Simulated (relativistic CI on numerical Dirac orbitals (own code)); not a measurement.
One change at a time: No2+

Base calculation: Dirac-Coulomb-Breit CI, separate exchange-only KLI orbitals for each configuration, a model potential for QED, valence Slater integrals scaled by 0.85, P86 correlation energy added to each configuration.

CI space (outside the closed core [Xe] 4f14 5d10 6s2): 5f14.6p6, 5f13.6p6.7s, 5f13.6p6.6d, 5f13.6p6.7p, 5f13.6p6.8s, 5f14.6p5.6d, 5f13.6p6.6f, 5f13.6p6.7d, 5f13.6p6.8p, 5f13.6p6.8d, 5f13.6p6.7f, 5f13.6p6.5g. Double excitations out of closed p, d and f shells are left out; levels of such configurations are missing from the list, as are those of other unlisted configurations, and high levels can miss mixing partners.

Variants: (1) valence Slater integrals scaled by 0.75; (2) Slater integrals left unscaled; (3) Breit term removed; (4) only the first 3 configurations. Shifts of the energy above 5f14.6p6 1S_0, in cm⁻¹, for the lowest level and the first level of each name with at least 55 % of one term (blank where a level changes its place among those of its configuration and J or its character, or is not in the variant):

```tsv
Level	Base	Δ(1)	Δ(2)	Δ(3)	Δ(4)
5f14.6p6 1S_0	0.0	0.0	0.0	0.0	0.0
5f13.6p6.7s 3F°_4	35339.0	+144.2	-232.5	-1162.4	-407.5
5f13.6p6.6d 3P°_2	43078.3	+986.3	-1496.5	-1113.1	-289.6
5f13.6p6.6d 3D°_3	49886.2	+147.0	-228.6	-1091.0	-344.9
5f13.6p6.6d 3H°_6	50215.5	+343.7	-515.6	-944.1	-474.3
5f13.6p6.6d 3P°_1	52958.9	+464.4	-815.1	-831.8	+162.2
5f13.6p6.7s 3F°_2	53974.8	-24.4	+28.5	-561.2	-460.2
5f13.6p6.6d 3G°_5	55756.8	-307.8	+456.0	-936.6	-452.2
5f13.6p6.6d 3P°_0	64167.6	+758.1	-1148.0	-321.3	-155.9
5f13.6p6.6d 3H°_4	65216.2	+336.6	-484.4	-466.3	-470.6
5f13.6p6.6d 3D°_1	69005.2	+102.9	-136.0	-334.7	-372.7
5f13.6p6.6d 3G°_3	71085.9	-356.3	+539.3	-450.3	-355.1
5f13.6p6.6d 1P°_1	74342.0	-901.1	+1307.5	-482.2	+4168.8
5f13.6p6.7p 3D_3	74457.4	+137.6	-212.3	-1257.6
```

For a near-neutral ion this model can misplace configurations by up to about 10,000 cm⁻¹ (more where the count of f electrons changes) and terms by 10 to 25 % of their spread. Rates follow the energies as ν³ (E1, M1) or ν⁵ (E2), so they and the lifetimes can be off by large factors. The fine structure of a lone outer electron comes out too small, for d and f at times inverted, and misplaced configurations move strength between like terms.

Ionisation energy from the two ground configurations alone: base 25.28 eV; valence Slater integrals scaled by 0.75 25.29 eV; Slater integrals left unscaled 25.27 eV; Breit term removed 25.14 eV. The NIST ASD value (semi-empirical) is 25.8 eV. The gap of more than 2 % comes from missing correlation, or from a tabulated value that is itself an estimate.

LS names give the leading component of a level, which can be under half, so a name can repeat, a term be missing and a line seem to break the LS rules.

Cost: 5 timed runs behind this needed 0.57 to 2.6 s of wall time each (median 2.5 s), on one thread of Intel Xeon Platinum 8375C (Ice Lake). The hosts were shared with other jobs.
